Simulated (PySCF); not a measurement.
Spin states and ions at one geometry of At3

PySCF 2.14.0, UKS TPSS, At def2-SVP with ECP60; non-relativistic Hamiltonian with scalar-relativistic core potentials where named; density fitting; no spin-orbit coupling; singlets restricted, open shells unrestricted. The geometry is relaxed for charge 0, doublet, vacuum:

```xyz
3

At    0.0000    0.0000    3.0541
At    0.0000    0.0000    0.0000
At    0.0000    0.0000   -3.0541
```

Energies count from the relaxed state; an electron taken off or put on is at rest in vacuum. Charges and spins are Mulliken's.

```json
{"state": "charge 0, doublet, vacuum", "energy (eV)": "0.00", "spin squared": "0.75", "charge on At1 (e)": "-0.08", "spin on At1 (e)": "0.35", "dipole about the centre of mass (D)": "0.00"}
{"state": "charge 0, sextet, vacuum", "energy (eV)": "12.90", "spin squared": "8.75", "charge on At1 (e)": "0.03", "spin on At1 (e)": "1.57", "dipole about the centre of mass (D)": "0.00"}
{"state": "charge +1, triplet, vacuum", "energy (eV)": "8.30", "spin squared": "2.00", "charge on At1 (e)": "0.31", "spin on At1 (e)": "0.72", "dipole about the centre of mass (D)": "0.00"}
{"state": "charge -1, singlet, vacuum", "energy (eV)": "-3.66", "spin squared": "0.00", "charge on At1 (e)": "-0.47", "spin on At1 (e)": "0.00", "dipole about the centre of mass (D)": "0.00"}
{"state": "charge -1, triplet, vacuum", "energy (eV)": "-1.61", "spin squared": "2.00", "charge on At1 (e)": "-0.44", "spin on At1 (e)": "0.57", "dipole about the centre of mass (D)": "0.00"}
```

Question: What does the state charge 0, quartet, vacuum give?

Answer: energy (eV) 1.85, spin squared 3.75, charge on At1 (e) -0.06, spin on At1 (e) 0.95, dipole about the centre of mass (D) 0.01.

With an electron taken off (triplet) the charges change, summed by element, by At +1.00 e. The vertical ionisation energy is 8.30 eV, against −ε(HOMO) = 5.94 eV over both spins of the relaxed state. The level lies 2.4 eV too high, as is usual for semilocal functionals and global hybrids, which keep a self-interaction error.

With an electron put on (singlet, the lower of the two states computed) the charges change, summed by element, by At -1.00 e. The vertical electron affinity is 3.66 eV, against −ε(LUMO) = 5.99 eV over both spins of the relaxed state. The basis has no diffuse functions, which an added electron needs.

Open shells may have lower solutions than those found. Hard to converge, so the more doubtful: charge -1, triplet, vacuum.

No frequency check is given that shows the relaxed geometry to be a minimum.

Cost: 7 timed runs behind this (inputs of 3 atoms) took 1.7 to 95 s of wall time each (median 2.6 s), on 2 threads of Arm Neoverse V2. The hosts were shared with other jobs, which can slow a run.
